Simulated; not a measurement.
Start from `C[Si](C)(F)I` and change one atom or group to get `C[Si](C)(F)F`.

PBE0-D4/def2-TZVP geometries, multiplicity 1.

Elements past krypton have def2 core potentials.

| property | `C[Si](C)(F)I` |
| --- | --- |
| size of the dipole moment (PBE/def2-TZVPP) / D | 2.39 |
| HOMO energy (PBE/def2-TZVPP) / eV | -6.43 |
| HOMO–LUMO gap (B3LYP/def2-TZVPP) / eV | 7.24 |
| HOMO energy (B3LYP/def2-TZVPP) / eV | -7.33 |
| HOMO energy (ωB97M-V/def2-TZVPP) / eV | -9.71 |
| size of the dipole moment (ωB97M-V/def2-TZVPP) / D | 2.48 |

What does the change do to each property? (Best estimate.)

The calculation gave: 
```tsv
property	`C[Si](C)(F)F`	shift
size of the dipole moment (PBE/def2-TZVPP) / D	2.24	-0.15
HOMO energy (PBE/def2-TZVPP) / eV	-7.54	-1.11
HOMO–LUMO gap (B3LYP/def2-TZVPP) / eV	9.36	2.12
HOMO energy (B3LYP/def2-TZVPP) / eV	-8.76	-1.43
HOMO energy (ωB97M-V/def2-TZVPP) / eV	-11.23	-1.52
size of the dipole moment (ωB97M-V/def2-TZVPP) / D	2.29	-0.19
```

With PBE0 the HOMO falls by 1.40 eV and the LUMO rises by 0.80 eV, so the gap widens by about 2.20 eV. PBE moves the HOMO by -1.11 eV and ωB97M-V by -1.52 eV. Dipoles are sizes alone; their direction can turn.

B3LYP here is the variant with VWN-RPA as its local correlation; programs differ in this.

Spin–orbit coupling is left out; it splits and shifts lone-pair levels of the heavy atoms by tenths of an eV.

Positive LUMOs are unbound, so they and the gaps depend on the basis.

Wall times of runs on species here (11 atoms): PBE0-D4/def2-TZVPP single point (2 runs), 2.6 to 5.5 s each on 2 to 4 threads; PBE0-D4/def2-TZVP vibrational analysis, 2 min on 4 threads. They ran on AMD EPYC 7R13 or Arm Neoverse V2. The hosts were shared, so the times are rough. The program was a development build.
